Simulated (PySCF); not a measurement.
Basis-set dependence of population analyses: `Bc1ccoc1Br`

Compound: C₄H₄BBrO.
Atom-mapped SMILES: `[BH2:1][c:2]1[cH:3][cH:4][o:5][c:6]1[Br:7]` (hydrogens: H8, H9 on B1; H10 on C3; H11 on C4)

PBE0 throughout (PySCF), one geometry, spherical d and f functions. Geometry: PBE0-D3(BJ)/def2-SVP; no solvent, vibrations or thermal averaging. The calculation is non-relativistic, for bromine too. The first 7 of 10 kinds of atom are listed.

Mulliken charges (e):

```
      basis  functions      B1      C2      C3      C4      O5      C6     Br7
     STO-3G         52  +0.131  -0.139  -0.107  -0.005  -0.123  +0.035  +0.099
   pcSseg-0         87  +0.250  -0.468  -0.235  +0.102  -0.587  +0.057  +0.315
      6-31G         89  +0.113  -0.069  -0.216  +0.060  -0.446  -0.100  +0.291
     6-31G*        124  -0.024  +0.008  -0.244  +0.053  -0.386  +0.172  +0.029
    cc-pVDZ        131  +0.019  +0.035  -0.069  +0.105  -0.153  +0.022  +0.039
   def2-SVP        136  +0.014  -0.071  -0.050  +0.117  -0.204  +0.096  +0.050
aug-cc-pVDZ        210  -1.613  +0.004  +1.237  +0.157  -0.515  -0.002  +0.299
  def2-TZVP        258  -0.083  +0.034  -0.260  +0.019  -0.146  +0.092  +0.017
    cc-pVTZ        279  -0.059  -0.084  -0.144  -0.034  -0.103  +0.122  +0.009
```

IAO charges (e):

| basis | functions | B1 | C2 | C3 | C4 | O5 | C6 | Br7 |
| --- | --- | --- | --- | --- | --- | --- | --- | --- |
| STO-3G | 52 | +0.048 | -0.216 | -0.165 | -0.045 | -0.085 | -0.017 | +0.177 |
| pcSseg-0 | 87 | -0.009 | -0.192 | -0.182 | -0.008 | -0.197 | +0.087 | +0.117 |
| 6-31G | 89 | -0.003 | -0.188 | -0.182 | -0.020 | -0.200 | +0.087 | +0.109 |
| 6-31G* | 124 | +0.009 | -0.201 | -0.177 | +0.002 | -0.215 | +0.128 | +0.093 |
| cc-pVDZ | 131 | -0.011 | -0.197 | -0.181 | -0.002 | -0.211 | +0.130 | +0.098 |
| def2-SVP | 136 | -0.001 | -0.199 | -0.177 | +0.002 | -0.210 | +0.128 | +0.101 |
| aug-cc-pVDZ | 210 | -0.010 | -0.199 | -0.186 | -0.004 | -0.218 | +0.134 | +0.099 |
| def2-TZVP | 258 | -0.008 | -0.201 | -0.186 | -0.002 | -0.221 | +0.134 | +0.103 |
| cc-pVTZ | 279 | -0.009 | -0.201 | -0.185 | -0.003 | -0.219 | +0.134 | +0.102 |

Hirshfeld charges (e):

```csv
basis,functions,B1,C2,C3,C4,O5,C6,Br7
STO-3G,52,+0.130,-0.112,-0.053,+0.005,-0.014,+0.090,+0.012
pcSseg-0,87,+0.108,-0.121,-0.069,+0.006,-0.055,+0.065,+0.061
6-31G,89,+0.114,-0.109,-0.068,+0.006,-0.068,+0.070,+0.029
6-31G*,124,+0.111,-0.107,-0.067,+0.008,-0.056,+0.085,+0.009
cc-pVDZ,131,+0.105,-0.118,-0.069,+0.005,-0.039,+0.076,+0.035
def2-SVP,136,+0.107,-0.121,-0.069,+0.007,-0.047,+0.081,+0.038
aug-cc-pVDZ,210,+0.112,-0.125,-0.073,+0.008,-0.067,+0.069,+0.055
def2-TZVP,258,+0.111,-0.123,-0.071,+0.008,-0.062,+0.072,+0.047
cc-pVTZ,279,+0.109,-0.120,-0.071,+0.008,-0.055,+0.074,+0.042
```

Problem. Which scheme is steadiest as the basis changes?

Solution. Largest range over the bases for any column: Hirshfeld 0.05 e, IAO 0.15 e, Mulliken 1.86 e. Hirshfeld charges move least and Mulliken charges most, counted in e. Without the minimal STO-3G basis the ranges are Hirshfeld 0.05, IAO 0.05, Mulliken 1.86 e.

Problem. How much do the charges still move between the two largest bases, def2-TZVP and cc-pVTZ?

Solution. At most, over all atoms: Mulliken 0.118 e, IAO 0.002 e, Hirshfeld 0.007 e.

Problem. What do the same runs give for the total energy, the frontier levels and the dipole moment?

Solution. 
```csv
basis,energy (Eh),HOMO (eV),LUMO (eV),μ (D)
STO-3G,-2797.1756,-4.89,0.96,1.68
pcSseg-0,-2824.9604,-7.23,-2.02,1.53
6-31G,-2827.9602,-6.98,-1.76,1.66
6-31G*,-2828.1083,-6.79,-1.66,1.72
cc-pVDZ,-2828.4102,-6.86,-1.80,1.64
def2-SVP,-2827.9224,-6.95,-1.87,1.55
aug-cc-pVDZ,-2828.4248,-6.97,-1.96,1.60
def2-TZVP,-2828.5122,-6.95,-1.93,1.63
cc-pVTZ,-2828.5507,-6.94,-1.91,1.65
```

The dipole is fixed by the density alone, so its range of 0.19 D shows that the density itself changes with the basis, not only its division among atoms.

Time and hardware: 9 timed runs behind this (inputs of 11 atoms) took 5.4 to 55 s of wall time each (median 17 s), on one thread of Arm Neoverse V1. Of these: PBE0/STO-3G NMR shielding, 5.4 s; PBE0/6-31G NMR shielding, 11 s; PBE0/6-31G* NMR shielding, 16 s; PBE0/cc-pVDZ NMR shielding, 18 s; PBE0/aug-cc-pVDZ NMR shielding, 35 s; PBE0/cc-pVTZ NMR shielding, 55 s. Each time covers all that its run computed. The hosts were shared, so the times are rough.
